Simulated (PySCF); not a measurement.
C4H6F2O.
Cartesian coordinates in Å at the GFN2-xTB level; atoms count from 1:
```
atom  x, y, z in Å
C1    -2.2842   -0.0774   -0.0256
O2    -0.8995   -0.3853    0.0023
C3    -0.0950    0.3828   -0.7578
F4    -0.7241    1.1867   -1.6378
C5     1.2326    0.3549   -0.6664
C6     2.0290   -0.4849    0.2695
F7     1.9597    1.1385   -1.5028
H8    -2.7483   -0.7736    0.6689
H9    -2.4669    0.9502    0.2995
H10   -2.6999   -0.2186   -1.0264
H11    2.6776    0.1471    0.8748
H12    1.3563   -1.0429    0.9115
H13    2.6583   -1.1770   -0.2885
```

PySCF, density fitting, gas phase, GFN2-xTB geometry. The standard run uses grid level 2 after a coarse-grid start, the def2-universal JK fitting basis (with tight functions added where the orbital basis needs them), an energy threshold of 1e-9 Eh and DIIS. The changed runs have no coarse-grid stage.

Q: Standard PBE0/def2-SVPD: E = -430.148644 Eh, HOMO -6.336 eV, LUMO 0.458 eV, dipole 2.605 D, 14 cycles (coarse-grid cycles included). What changes at PBE0/def2-SVPD with: fitting basis def2-universal-jkfit, energy threshold 1e-08 Eh?

A: E = -430.148651 Eh (-0.007 mEh), HOMO -6.336 eV (0.000), LUMO 0.458 eV (0.000), dipole 2.605 D (0.000), 10 SCF cycles. The result matches the standard run within 0.02 mEh and 0.003 eV.

The cycles:
```
cycle   1  E = -430.0650943642  dE =  9.257e-01  |g| = 6.826e-01  |ddm| = 5.191e+00
cycle   2  E = -429.9850220556  dE =  8.007e-02  |g| = 9.702e-01  |ddm| = 1.719e+00
cycle   3  E = -430.1475577199  dE = -1.625e-01  |g| = 7.481e-02  |ddm| = 9.830e-01
cycle   4  E = -430.1484652707  dE = -9.076e-04  |g| = 2.939e-02  |ddm| = 1.316e-01
cycle   5  E = -430.1486364046  dE = -1.711e-04  |g| = 8.561e-03  |ddm| = 4.583e-02
cycle   6  E = -430.1486488107  dE = -1.241e-05  |g| = 2.779e-03  |ddm| = 1.225e-02
cycle   7  E = -430.1486504588  dE = -1.648e-06  |g| = 6.955e-04  |ddm| = 4.292e-03
cycle   8  E = -430.1486505558  dE = -9.696e-08  |g| = 2.440e-04  |ddm| = 1.135e-03
cycle   9  E = -430.1486505679  dE = -1.214e-08  |g| = 5.824e-05  |ddm| = 3.647e-04
cycle  10  E = -430.1486505686  dE = -7.303e-10  |g| = 1.801e-05  |ddm| = 1.309e-04
```

Cost: of two timed runs behind this (TDDFT PBE0/def2-SVPD; inputs of 13 atoms), the shorter took 17 s of wall time and the longer 19 s, on one thread of Arm Neoverse V2. The hosts were shared, so the times are rough.
